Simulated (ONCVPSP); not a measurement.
## Plane-wave convergence, ONCV potential for sulfur

- Element: sulfur (S)
- Generator: ONCVPSP 4.0.1
- Type: optimised norm-conserving Vanderbilt (ONCV)
- Functional: PBE
- Relativity: scalar-relativistic
- Frozen core: [Ne]
- Valence charge: 6
- Reference configuration: 3s2 3p4
- Partial waves: 3s: rc 1.20 bohr, ncon 3, nbas 7, qcut 5.3 1/bohr, 2 projectors, debl 2.5 Ha; 3p: rc 1.20 bohr, ncon 3, nbas 8, qcut 6 1/bohr, 2 projectors, debl 1.8 Ha; d scattering state at 0.04 Ha: rc 1.25 bohr, ncon 4, nbas 8, qcut 7.1 1/bohr, 2 projectors, debl 1.1 Ha
- Local potential: polynomial inside 0.95 bohr (lpopt 4, dvloc0 0 Ha)
- Core correction: none

Q: For each optimised wave give the share of its norm inside rc, the residual kinetic energy above qcut (Ha) and the cutoffs (Ha) for errors of 10, 1, 0.1 and 0.01 mHa per electron.

A:

| wave | norm inside rc | residual KE | 10 mHa | 1 mHa | 0.1 mHa | 0.01 mHa |
| --- | --- | --- | --- | --- | --- | --- |
| 3s | 0.222 | 3.9e-04 | 9.0 | 12.6 | 23.5 | 93.4 |
| s projector 2 | 0.144 | 5.0e-03 | 11.6 | 103.4 | 169.9 | not reached |
| 3p | 0.141 | 1.3e-04 | 4.0 | 6.1 | 40.9 | 196.1 |
| p projector 2 | 0.137 | 7.6e-03 | 7.1 | 140.0 | 255.1 | not reached |
| d projector 1 | 0.001 | 4.7e-06 | 0.1 | 3.5 | 12.6 | 22.2 |
| d projector 2 | 0.140 | 2.6e-03 | 20.2 | 28.9 | 80.2 | 187.8 |

The occupied waves need 13 Ha and 41 Ha for 1 and 0.1 mHa. Rows with under 1 % of the norm inside rc give no meaningful cutoff. The cutoffs count occupied waves only; projector 2 of the p channel, the hardest unoccupied one, needs 140 Ha at the loose tolerance.

The ONCVPSP run behind this took 4 s (wall time) on one thread (processor not recorded).
